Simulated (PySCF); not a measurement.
Structure problem from calculated spectra and properties.

Formula: C4H5F3S.

| Quantity | Value |
| --- | --- |
| 1H NMR | chemical shifts (computed TMS as zero) by class: 2.49 (1 H), 1.03 (2 H), 0.83 (2 H) ppm [GIAO PBE0/pcSseg-1] |
| NMR, other nuclei | isotropic shieldings of nuclei other than C and H, by class: 229 (3 F), 347 (1 S) ppm [GIAO PBE0/pcSseg-1] |
| 13C NMR | chemical shifts (computed TMS as zero) by class: 143.2 (1 C), 18.1 (1 C), 9.5 (2 C) ppm [GIAO PBE0/pcSseg-1] |
| Rotational structure | rotational constants A, B, C: 3.403, 1.164, 1.066 GHz [GFN2-xTB] |
| Triplet | lowest triplet excitation (Tamm–Dancoff): 5.07 eV [TDA CAM-B3LYP/def2-SVPD] |
| UV, first state | lowest singlet excitation: 5.61 eV (221 nm, f = 0.000) [TDDFT CAM-B3LYP/def2-SVPD] |

The electronic properties come from PySCF, for the isolated species, density fitting. Levels stand in brackets. One conformer (not necessarily the lowest) at the GFN2-xTB geometry, without solvent, vibrations or thermal averaging. NMR values are class means; diastereotopic atoms form classes of their own.

Question: Propose a structure and show how it fits.

Answer: Numbering: `[F:1][C:2]([F:3])([F:4])[S:5][CH:6]1[CH2:7][CH2:8]1`. Its formula, C4H5F3S, gives 1 degree of unsaturation: 1 ring and 0 π bonds in the structure found. 4 carbons fall into 3 classes; from least to most shielded: CF3 carbon [C2] (143.2 ppm), ring sp3 carbon bound to sulfur [C6] (18.1 ppm), three-membered-ring carbon [C7/C8] (9.5 ppm, 2 C, up to 5.7 ppm apart in this geometry). Hydrogen classes from least to most shielded: 1 H on an sp3 carbon bound to sulfur, C6 (2.49 ppm), 2 H on 2 three-membered-ring carbons, C7/C8 (1.03 ppm), 2 H on 2 three-membered-ring carbons, C7/C8 (0.83 ppm). The other shieldings belong to: 229 ppm, fluorine of a CF3 group [F1/F3/F4]; 347 ppm, sulfide sulfur [S5]. The optimised geometry has point group C1 and is an asymmetric top. Structure: `FC(F)(F)SC1CC1`. Computed isomers that give other values at the same levels: `C[C@@]1(C(F)(F)F)CS1` (13C chemical shifts (computed TMS as zero) by class: 135.4 (1 C), 43.8 (1 C), 31.0 (1 C), 22.6 (1 C) ppm). The assignments are read from this structure; whether some other isomer fits the data as well wasn't checked.

Conformer computed: `[F:1][C:2]([F:3])([F:4])[S:5][CH:6]1[CH2:7][CH2:8]1`: F1–C2–S5–C6 66°, C2–S5–C6–C7 -77°.

Wall-clock times with 13 atoms in the input: PBE0/pcSseg-1 NMR shielding (2 runs), 19 to 39 s each; TDDFT CAM-B3LYP/def2-SVPD, 47 s. They ran on one thread of Arm Neoverse N1 (where recorded). The times give a sense of scale, and aren't a controlled comparison. Some hosts were shared, so the times are rough.
